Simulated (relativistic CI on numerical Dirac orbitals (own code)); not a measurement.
# No34+: q coefficients and field-shift factors

Calculated at this level of theory: Dirac-Coulomb-Breit CI, separate exchange-only KLI orbitals for each configuration, derivatives by finite differences, unscaled Slater integrals, QED left out (own radial code, finite nucleus).

CI space (outside the closed core [Kr] 4d10 4f14): 5s2.5p6, 5s2.5p5.5d, 5s2.5p5.5f, 5s.5p6.5d, 5s.5p6.5f, 5p6.5d2, 5p5.5d3, 5p5.5d2.5f. Double excitations out of closed p, d and f shells are left out; levels of such configurations are missing from the list, as are those of other unlisted configurations, and high levels can miss mixing partners.

With x = (α/α₀)² − 1 an excitation energy changes as ω = ω₀ + qx; K = 2q/ω₀ is the relative enhancement. Terms are leading LS components, so labels can repeat. The field-shift factor is F = δν/δ⟨r²⟩ for the transition from the lowest level.

Lowest level 5s2.5p6 1S_0.

```
           Level  ω₀ (cm⁻¹)   q (cm⁻¹)  F (GHz/fm²)
5s2.5p5.5d 3P°_0    1036776      61330         90.8
5s2.5p5.5d 3P°_1    1068927      70710         93.3
5s2.5p5.5d 3F°_3    1084048      63680         87.3
5s2.5p5.5d 3D°_2    1091945      63620         91.2
5s2.5p5.5d 3F°_4    1248708     255200          119
5s2.5p5.5d 1D°_2    1264061     255100          126
5s2.5p5.5d 3D°_3    1296459     253500          129
5s2.5p5.5d 1P°_1    1409671     273500         99.7
5s2.5p5.5d 3F°_2    2161603  1.754e+06        -1570
5s2.5p5.5d 1P°_1    2275085  1.708e+06        -1510
5s2.5p5.5d 3P°_2    2354067  1.947e+06        -1530
5s2.5p5.5d 3F°_3    2367864  1.943e+06        -1530
 5s2.5p5.5f 3D_1    2606401     361400         -457
 5s2.5p5.5f 3D_2    2640943     334600         -220
 5s2.5p5.5f 3G_4    2661124     248900          245
 5s2.5p5.5f 3F_3    2675468     260700          196
 5s2.5p5.5f 3G_5    2692534     290600          258
 5s2.5p5.5f 1F_3    2704442     318700         91.6
 5s2.5p5.5f 3F_4    2732142     290000          259
 5s2.5p5.5f 1D_2    2755211     298600          160
  5s.5p6.5d 3D_1    2990629  1.835e+06        -9650
  5s.5p6.5d 3D_2    3000403   1.87e+06        -9840
  5s.5p6.5d 3D_3    3157095  2.101e+06       -10000
```

At this charge energies of transitions that change n are usually good to better than 1 %, and those within a shell (Δn = 0) to a few per cent.

(1) Which transition from the lowest level has the largest |K|?

Results:

(1) 5s2.5p5.5d 3P°_2 at 2354067 cm⁻¹, K = 1.65.
